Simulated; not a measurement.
Start from `F/C=C/C(F)(F)F` and change one atom or group to get `FC(F)C(F)(F)F`.

PBE0-D4/def2-TZVP geometries, multiplicity 1.

```tsv
property	`F/C=C/C(F)(F)F`
LUMO energy (ωB97M-V/def2-TZVPP) / eV	1.54
size of the dipole moment (PBE/def2-TZVPP) / D	1.17
zero-point energy (PBE0-D4/def2-TZVP) / kJ/mol	131.8
LUMO energy (PBE/def2-TZVPP) / eV	-1.69
HOMO–LUMO gap (ωB97M-V/def2-TZVPP) / eV	12.42
HOMO–LUMO gap (PBE0/def2-TZVPP) / eV	7.91
```

(1) What does the change do to each property? (Best estimate.)

Answers

(1) Computed: 
```csv
property,`FC(F)C(F)(F)F`,shift
LUMO energy (ωB97M-V/def2-TZVPP) / eV,3.04,1.50
size of the dipole moment (PBE/def2-TZVPP) / D,1.36,0.19
zero-point energy (PBE0-D4/def2-TZVP) / kJ/mol,99.7,-32.1
LUMO energy (PBE/def2-TZVPP) / eV,0.50,2.19
HOMO–LUMO gap (ωB97M-V/def2-TZVPP) / eV,15.96,3.54
HOMO–LUMO gap (PBE0/def2-TZVPP) / eV,11.96,4.05
```

With PBE0 the HOMO falls by 1.91 eV and the LUMO rises by 2.15 eV, so the gap widens by about 4.06 eV. PBE moves the HOMO by -1.39 eV and ωB97M-V by -2.04 eV. The zero-point energy changes by -32.1 kJ/mol with -3 modes. Dipoles are sizes alone; their direction can turn.

Positive LUMOs are unbound, so they and the gaps depend on the basis.

Wall-clock times of runs on species here (8 to 9 atoms): PBE0-D4/def2-TZVPP single point (2 runs), 2.4 to 5.5 s each on 2 to 4 threads; PBE0-D4/def2-TZVP vibrational analysis (2 runs), 76 s to 2 min each on 2 to 4 threads, plus one NVIDIA H100 GPU for one of the runs. The processor was Arm Neoverse V1 (where recorded). Some hosts and some GPUs were shared, and the program was a development build.
